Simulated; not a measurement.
Reaction (germylene loss): `CO[SiH](F)[GeH3]` → `CO[SiH2]F` + `[GeH2]`

Computed with an electronic-structure code on PBE0-D4/def2-TZVP structures; ΔE is electronic, products minus reactants. CCSD(T)/CBS is the MP2 limit (def2-TZVPP, def2-QZVPP) plus CCSD(T) − MP2 in def2-TZVPP, frozen cores. For Ge outer-core shells are correlated without core-valence functions, which leaves a few kJ/mol of doubt a bond. Scalar relativity is left out up to krypton. Each species was taken in one conformer, which may not be the lowest.

| species | CCSD(T)/CBS(def2) energy (Eh) |
| --- | --- |
| `CO[SiH](F)[GeH3]` | -2582.51664 |
| `CO[SiH2]F` | -505.20189 |
| `[GeH2]` | -2077.24753 |

Work out ΔE.

ΔE = (-505.20189) + (-2077.24753) − (-2582.51664) = 0.06722 Eh = +1.83 eV.

Largest T1 diagnostic among the species: 0.012.

From PBE to PBE0 (25 % exact exchange), in def2-TZVPP and without D4, ΔE moves by +0.07 eV. At CCSD(T), def2-SVP lies −0.13 eV from the extrapolated value and def2-TZVPP +0.02 eV.

Wall-clock times of runs on species here: PBE0-D4/def2-TZVP vibrational analysis (3 runs), 3 s to 4.3 min each. They ran on 2 to 4 threads of Arm Neoverse V1 (where recorded). Some shared hosts; development build.
